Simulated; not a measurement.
Values are calculated unless marked as measured or tabulated.
Task: Species: Rn II. Configuration: [Xe] 4f14 5d9.75 6s2 6p5.25 (fractional occupations, a model configuration). Level of theory: scalar-relativistic Kohn-Sham, LDA (Slater exchange, VWN5 correlation), spin-unpolarised, spherical densities, finite nucleus; Fermi nuclear charge, rms radius 5.6915 fm (a radial shooting solver on a logarithmic mesh with Libxc functionals). Some entries of the table are withheld. Estimate them.

orbital  occ.  eigenvalue (eV)  <r^2> (bohr^2)  <1/r> (bohr^-1)
1s          2        -98488.07       0.0003157            109.1
2s          2        -17947.14        0.004758            25.68
2p          6        -15233.66        0.004121            22.17
3s          2              (1)         0.03052            9.507
3p          6        -3642.294         0.03199            8.502
3d         10        -2903.646         0.02653            7.948
4s          2        -1058.973          0.1437              (2)
4p          6        -807.4446          0.1657            3.678
4d         10        -530.4370             (3)            3.317
4f         14        -228.2903          0.1962            2.952
5s          2        -212.6517          0.6596            1.796
5p          6        -138.7857             (4)            1.548
5d       9.75         -57.0418           1.314            1.227
6s          2         -31.6005           3.722           0.7123
6p       5.25         -16.4715           6.112              (5)

Result: 
(1) 3s eigenvalue (eV): -4409.929
(2) 4s <1/r> (bohr^-1): 4.122
(3) 4d <r^2> (bohr^2): 0.1834
(4) 5p <r^2> (bohr^2): 0.8494
(5) 6p <1/r> (bohr^-1): 0.5489

The run behind this took 0.16 s on one thread (processor not recorded).
